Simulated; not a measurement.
Reaction (redistribution): `[CH3][GeH2][CH2]Cl` + `NBN` → `Cl[CH2][GeH3]` + `CB(N)N`

Gas-phase electronic energies from the program, PBE0-D4/def2-TZVP geometries. CCSD(T)/CBS is the MP2 limit (def2-TZVPP, def2-QZVPP) plus CCSD(T) − MP2 in def2-TZVPP, frozen cores. For Ge outer-core shells are correlated without core-valence functions, which leaves a few kJ/mol of doubt a bond. Scalar relativity is left out up to krypton. One conformer a species, not always the lowest.

| species | MP2/def2-TZVPP energy (Eh) |
| --- | --- |
| `[CH3][GeH2][CH2]Cl` | -2615.53143 |
| `NBN` | -137.17496 |
| `Cl[CH2][GeH3]` | -2576.29407 |
| `CB(N)N` | -176.41247 |

(1) Work out ΔE.

Largest T1 diagnostic among the species: 0.011.

## Answers

(1) ΔE = (-2576.29407) + (-176.41247) − (-2615.53143) − (-137.17496) = -0.00015 Eh = -0.1 kcal/mol. CCSD(T)/CBS gives -1.1 kcal/mol.

In def2-TZVPP, CCSD(T) changes the Hartree–Fock value by +1.0 kcal/mol (the triples alone add +0.2 kcal/mol) and MP2 changes it by +1.7 kcal/mol.

Wall-clock times of runs on species here: PBE0-D4/def2-TZVP vibrational analysis (3 runs), 71 s to 2.3 min each. They ran on 2 threads of AMD EPYC 7R13 or Arm Neoverse V1 (where recorded). Some shared hosts; development build.
